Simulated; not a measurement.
Gas-phase electronic energies from the program, PBE0-D4/def2-TZVP geometries. CCSD(T)/CBS is the MP2 limit (def2-TZVPP, def2-QZVPP) plus CCSD(T) − MP2 in def2-TZVPP, frozen cores. Functionals use def2-TZVPP. HSE06 is defined as in plane-wave codes. def2 core potentials past Kr. For In outer-core shells are correlated without core-valence functions, which leaves a few kJ/mol of doubt a bond. One conformer a species, not always the lowest.

Reaction (ligand exchange at the In–C bond): `[InH2][CH2]N1[SiH2][SiH2]1` + `CC(C)(C)N` → `CC(C)(C)[NH][InH2]` + `CN1[SiH2][SiH2]1`

```json
{"level": "PBE-D4", "ΔE (kcal/mol)": "-11.9"}
{"level": "ωB97M-V", "ΔE (kcal/mol)": "-12.6"}
{"level": "PBE-QIDH", "ΔE (kcal/mol)": "-12.7"}
{"level": "PBE", "ΔE (kcal/mol)": "-11.9"}
{"level": "r2SCAN0", "ΔE (kcal/mol)": "-12.4"}
{"level": "HSE06", "ΔE (kcal/mol)": "-11.7"}
{"level": "HF/def2-TZVPP", "ΔE (kcal/mol)": "-13.3"}
{"level": "CCSD(T)/def2-TZVPP", "ΔE (kcal/mol)": "-13.2"}
```

(1) What does CCSD(T)/CBS give? (Estimate.)

Largest T1 diagnostic among the species: 0.015.

Results:

(1) The calculation gave: -13.5 kcal/mol. The listed levels differ from it by 1.6, 0.9, 0.8, 1.6, 1.1, 1.8, 0.2, 0.3 kcal/mol.

Leaving LDA and LC-ωPBE aside and taking each functional with its dispersion term where it has one, the values, not all of them listed here, spread over 1.9 kcal/mol, from B97M-V to HSE06-D4. LDA lies −1.2 kcal/mol from PBE without D4. At CCSD(T), def2-SVP lies −0.9 kcal/mol from the extrapolated value and def2-TZVPP +0.3 kcal/mol.

CCSD(T)/CBS has its own doubt, a few kJ/mol and more with outer-core shells, so smaller differences from it don't rank the levels.

Wall-clock times of runs on species here (11 to 18 atoms): CCSD(T)/def2-SVP single point (4 runs), 1.9 to 10 s each on 2 to 4 threads, plus one NVIDIA H100 GPU for 2 of the runs; CCSD(T)/def2-TZVPP single point (4 runs), 6 s to 10 min each on 2 to 4 threads, plus one NVIDIA H100 GPU for 2 of the runs. They ran on AMD EPYC 7R13 or Arm Neoverse V1 (where recorded). Some hosts and some GPUs were shared, and the program was a development build.
